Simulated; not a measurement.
Reactions of C₂H₇FOSi, SMILES `C[SiH2]OCF`.

Computed with an electronic-structure code on PBE0-D4/def2-TZVP structures; ΔE is electronic, products minus reactants. CCSD(T)/CBS adds triple-zeta CCSD(T) − MP2 to the extrapolated MP2 energy (def2 sets, frozen cores). This one scheme is used for every species. Double bonds are as drawn, so ΔE can hold a change between cis and trans. Functionals use def2-TZVPP. B3LYP here is the variant with VWN-RPA as its local correlation; programs differ in this. Open shells (•) are unrestricted, without spin–orbit coupling. For Br, Ge outer-core shells are correlated without core-valence functions, which leaves a few kJ/mol of doubt a bond. Scalar relativity is left out up to krypton. Each species was taken in one conformer, which may not be the lowest.

```
                                                   reaction  CCSD(T)/CBS(def2) (kJ/mol)
            `C[SiH2]OCF` + `CC=N` → `C/C=N\[SiH2]C` + `OCF`                          56
                    `C[SiH2]OCF` + NH₃ → `N[SiH2]OCF` + CH₄                         -64
 `C[SiH2]OCF` + `[NH2][GeH3]` → `C[SiH2][NH][GeH3]` + `OCF`                          30
                       `C[SiH2]OCF` → `[O]CF`• + `C[SiH2]`•                           ?
                               `C[SiH2]OCF` → `CO[SiH](C)F`                        -210
  `C[SiH2]OCF` + `C=C[SiH3]` → `C[SiH2]/C=C/[SiH3]` + `OCF`                           ?
                            `C[SiH2]OCF` → `OCF` + `C[SiH]`                         326
                           `C[SiH2]OCF` → `COCF` + `[SiH2]`                         411
                    `C[SiH2]OCF` + H–F → `FCO[SiH2]F` + CH₄                        -147
`C[SiH2]OCF` + `BOC[SiH2]Br` → `BOC[SiH2]C` + `FCO[SiH2]Br`                           ?
```

(1) Fill in the missing values. (An estimate is asked.)

Largest T1 diagnostic: 0.021, for `[O]CF`•.

## Answers

(1) The calculation gave: `C[SiH2]OCF` → `[O]CF`• + `C[SiH2]`•: +498.2 kJ/mol; `C[SiH2]OCF` + `C=C[SiH3]` → `C[SiH2]/C=C/[SiH3]` + `OCF`: +89.9 kJ/mol; `C[SiH2]OCF` + `BOC[SiH2]Br` → `BOC[SiH2]C` + `FCO[SiH2]Br`: -0.8 kJ/mol.

Wall times of runs on species here (2 to 15 atoms): PBE0-D4/def2-TZVPP single point (22 runs), 0.15 to 4.8 s each on 2 to 4 threads; PBE0-D4/def2-TZVP relaxation (22 runs), 0.76 to 45 s each on 2 to 4 threads; CCSD(T)/def2-TZVPP single point (22 runs), 0.25 s to 6.1 min each on 2 to 4 threads, plus one NVIDIA H100 GPU for one of the runs; PBE0-D4/def2-TZVP vibrational analysis (20 runs), 0.9 s to 3.8 min each on 2 to 4 threads. They ran on various AMD EPYC, Arm Neoverse and Intel Xeon processors (where recorded). Some hosts and some GPUs were shared, and the program was a development build.
